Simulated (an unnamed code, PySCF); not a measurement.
Pulling on the O2–H3 bond in H2O2Sn (SMILES [OH][Sn][OH]) (multiplicity 1 held, fragments rigid). Energies count from the point at 0.966 Å.
Geometry at that point (charge 0, multiplicity 1):
```xyz
5

Sn    -0.0345    -0.0077     0.3736
O      0.5521     1.4446    -0.8426
H      0.5427     1.1769    -1.7709
O     -0.3244    -1.2738    -1.1536
H     -0.6369    -2.1588    -0.9385
```

R- and RO- levels are restricted; in cc, def2 and unpolarised 6-31G sets they are followed outwards from rest. U- levels take the lowest unrestricted solution at each point, which mixes spins at long bonds. Curves can end on different states.

Frozen-core correlation. Filled d and f shells under p-block atoms count as core. Rows in 3-21G carry no dispersion term and start afresh at each structure; the Pople sets are all-electron and without relativity.

Run with the unnamed code (Gaussian basis) for Hartree–Fock, density functionals and correlated methods; PySCF for 3-21G rows. Each number belongs to the level named beside it. In def2 rows elements past Kr take small-core potentials, without spin–orbit coupling.

One of these levels gives 770.1 kJ/mol for the energy at R = 3.092 Å. Which one is it?
(A) R-wB97X-V/def2-TZVPP
(B) R-CCSD/def2-TZVPP
(C) U-MP2/def2-TZVPP
(D) R-HF/3-21G

A, R-wB97X-V/def2-TZVPP. The others give 894.4 (R-HF/3-21G), 538.9 (U-MP2/def2-TZVPP), 588.3 (R-CCSD/def2-TZVPP). With the bond this far stretched, restricted CCSD ends too high, and R-wB97X-V and R-HF higher still, which is a failure of these methods on a closed-shell determinant and not the bond's true energy.

Doubts at one or more of the structures used: a restricted determinant that unrestricted orbitals would lower (R-HF/3-21G, R-wB97X-V/def2-TZVPP, R-CCSD/def2-TZVPP); a spin-contaminated determinant (U-MP2/def2-TZVPP); other coupled-cluster roots lie near (R-CCSD/def2-TZVPP); T1 above 0.05 (R-CCSD/def2-TZVPP).

The unnamed code is a first-principles code.
